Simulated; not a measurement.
**Relaxing a trial structure of C2H3AlBF**

The starting geometry of this gas-phase singlet was optimised with GFN2-xTB.

```yaml
atoms:
  - { symbol: C, position_ang: [-1.2391, 1.0270, 0.1726] }
  - { symbol: C, position_ang: [-0.0561, 0.4907, 0.3420] }
  - { symbol: Al, position_ang: [2.2953, 1.4441, 0.8439] }
  - { symbol: B, position_ang: [1.1816, -0.1664, 0.5135] }
  - { symbol: F, position_ang: [3.2359, 2.7852, 1.1185] }
  - { symbol: H, position_ang: [-1.6053, 1.3391, -0.7981] }
  - { symbol: H, position_ang: [-1.9279, 1.1940, 0.9926] }
  - { symbol: H, position_ang: [1.5970, -1.2539, 0.4976] }
```

Where would you expect an optimisation with r2SCAN-D4/def2-SVP to take it?

It rearranges to `C=[C]1[BH][Al]1[F]`. Contacts that close: C2–Al3 (2.59 → 2.01 Å).

The energy falls by 0.48 eV over 17 steps:

| step | E − E(last) (eV) |
| --- | --- |
| 1 | 0.480 |
| 3 | 0.334 |
| 5 | 0.169 |
| 6 | 0.093 |
| 8 | 0.057 |
| 10 | 0.012 |
| 12 | 0.004 |
| 13 | 0.000 |
| 15 | 0.000 |
| 17 | 0.000 |

Final geometry (Å):

```csv
atom,x (Å),y (Å),z (Å)
C,-0.8028,1.2458,0.2685
C,0.0940,0.2397,0.3488
Al,1.7168,1.3665,0.7324
B,1.2799,-0.5517,0.4989
F,2.0536,2.9797,0.9231
H,-1.0680,1.7150,-0.6903
H,-1.3973,1.5673,1.1363
H,1.6052,-1.7022,0.4647
```

The end wasn't checked by frequencies. Run with an electronic-structure code, 100 s on 1 thread of Intel(R) Xeon(R) Processor @ 2.50GHz (Skylake/Cascade Lake), with other jobs on the host.
